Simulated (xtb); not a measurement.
C6H7, charge +1, singlet, from a rough starting geometry (a state made from the parent by changing its charge); GFN2-xTB (xtb).

xtb was given this input:
```
$ xtb mol.xyz --gfn 2 --chrg 1 --opt vtight --json

# file mol.xyz
13

C      0.05565981    -1.33717904    -0.41772027
C      1.27149146    -1.00232054    -0.42637248
C      1.43064184     0.42951837    -0.10455076
C      0.43397339     1.16129823     0.27791393
C     -0.96349273     0.62714153     0.33454121
C     -1.17083463    -0.91294984    -0.07362299
H      2.21873514    -1.58634572    -0.76947867
H      2.45447369     0.85585122    -0.21030368
H      0.51915733     2.22462592     0.46339031
H     -1.62025174     1.26622422    -0.31995978
H     -1.32499754     0.75357482     1.39718361
H     -1.88177339    -0.99455804    -0.91327246
H     -1.64421591    -1.47273072     0.74590803
```

The log (banner, timings and long lists left out):

```
   ID    Z sym.   atoms
    1    6 C      1-6
    2    1 H      7-13

           -------------------------------------------------
          |                Calculation Setup                |
           -------------------------------------------------

           -------------------------------------------------
          |                 G F N 2 - x T B                 |
           -------------------------------------------------

          ...................................................
          :                      SETUP                      :
          :.................................................:
          :  # basis functions                  31          :
          :  # atomic orbitals                  31          :
          :  # shells                           19          :
          :  # electrons                        30          :
          :  max. iterations                   250          :
          :  Hamiltonian                  GFN2-xTB          :
          :  restarted?                      false          :
          :  GBSA solvation                  false          :
          :  PC potential                    false          :
          :  electronic temp.          300.0000000     K    :
          :  accuracy                    1.0000000          :
          :  -> integral cutoff          0.2500000E+02      :
          :  -> integral neglect         0.1000000E-07      :
          :  -> SCF convergence          0.1000000E-05 Eh   :
          :  -> wf. convergence          0.1000000E-03 e    :
          :  Broyden damping             0.4000000          :
          :  net charge                          1          :
          :  unpaired electrons                  0          :
          ...................................................

 iter      E             dE          RMSdq      gap      omega  full diag
   1    -16.0858279 -0.160858E+02  0.579E+00    2.21       0.0  T
   2    -16.0798896  0.593832E-02  0.384E+00    0.93       1.0  T
   3    -16.0803100 -0.420435E-03  0.303E+00    2.15       1.0  T
   4    -16.1613926 -0.810826E-01  0.326E-01    1.47       1.0  T
   5    -16.1616526 -0.260032E-03  0.865E-02    1.42       1.0  T
   6    -16.1616753 -0.226362E-04  0.579E-02    1.45       1.0  T
   7    -16.1616784 -0.309227E-05  0.366E-02    1.44       1.0  T
   8    -16.1616889 -0.105438E-04  0.563E-03    1.44       4.9  T
   9    -16.1616890 -0.995454E-07  0.249E-03    1.44      11.1  T
[...]
 * total energy  :   -15.8516720 Eh     change       -0.1117867E-03 Eh
 * total energy  :   -15.8517767 Eh     change       -0.1047420E-03 Eh
 * total energy  :   -15.8518414 Eh     change       -0.6467528E-04 Eh
 * total energy  :   -15.8518817 Eh     change       -0.4028496E-04 Eh
 * total energy  :   -15.8518993 Eh     change       -0.1760928E-04 Eh
 * total energy  :   -15.8519123 Eh     change       -0.1303735E-04 Eh
 * total energy  :   -15.8519186 Eh     change       -0.6233770E-05 Eh
 * total energy  :   -15.8519227 Eh     change       -0.4159927E-05 Eh
 * total energy  :   -15.8519229 Eh     change       -0.2078191E-06 Eh
 * total energy  :   -15.8519248 Eh     change       -0.1813432E-05 Eh
 * total energy  :   -15.8519249 Eh     change       -0.1291799E-06 Eh
 * total energy  :   -15.8519250 Eh     change       -0.7000039E-07 Eh
   *** GEOMETRY OPTIMIZATION CONVERGED AFTER 28 ITERATIONS ***
         :: total energy             -15.851924953532 Eh    ::
[...]

 Mol. C6AA /au·bohr⁶  :       1508.682883
 Mol. C8AA /au·bohr⁸  :      37199.664715
 Mol. α(0) /au        :         60.994676

Wiberg/Mayer (AO) data.
largest (>0.10) Wiberg bond orders for each atom

 ---------------------------------------------------------------------------
     #   Z sym  total        # sym  WBO       # sym  WBO       # sym  WBO
 ---------------------------------------------------------------------------
     1   6 C    3.801 --     2 C    2.080     6 C    1.233     3 C    0.150
                             5 C    0.103
     2   6 C    3.968 --     1 C    2.080     7 H    0.914     3 C    0.837
     3   6 C    3.933 --     4 C    1.896     8 H    0.926     2 C    0.837
                             1 C    0.150
     4   6 C    3.985 --     3 C    1.896     5 C    1.055     9 H    0.916
     5   6 C    3.964 --     4 C    1.055    11 H    0.943    10 H    0.924
                             6 C    0.844     1 C    0.103
     6   6 C    3.974 --     1 C    1.233    12 H    0.926    13 H    0.889
                             5 C    0.844
     7   1 H    0.972 --     2 C    0.914
     8   1 H    0.981 --     3 C    0.926
     9   1 H    0.981 --     4 C    0.916
    10   1 H    0.981 --     5 C    0.924
    11   1 H    0.986 --     5 C    0.943
    12   1 H    0.982 --     6 C    0.926
    13   1 H    0.973 --     6 C    0.889
 ---------------------------------------------------------------------------

Topologies differ in total number of bonds
Writing topology from bond orders to xtbtopo.mol

molecular dipole:
                 x           y           z       tot (Debye)
 q only:       -0.011      -0.251      -0.043
   full:       -0.008      -0.438      -0.058       1.123
molecular quadrupole (traceless):
                xx          xy          yy          xz          yz          zz
 q only:        6.214      -0.064       0.749      -1.995       1.424      -6.963
  q+dip:        8.627      -0.778       0.119      -2.712       1.160      -8.746
   full:        6.300      -0.352       1.231      -2.217       1.254      -7.532

optimized geometry written to: xtbopt.xyz

           -------------------------------------------------
          | TOTAL ENERGY              -15.851924953532 Eh   |
          | GRADIENT NORM               0.000094694649 Eh/α |
          | HOMO-LUMO GAP               1.735914039773 eV   |
           -------------------------------------------------

normal termination of xtb
```
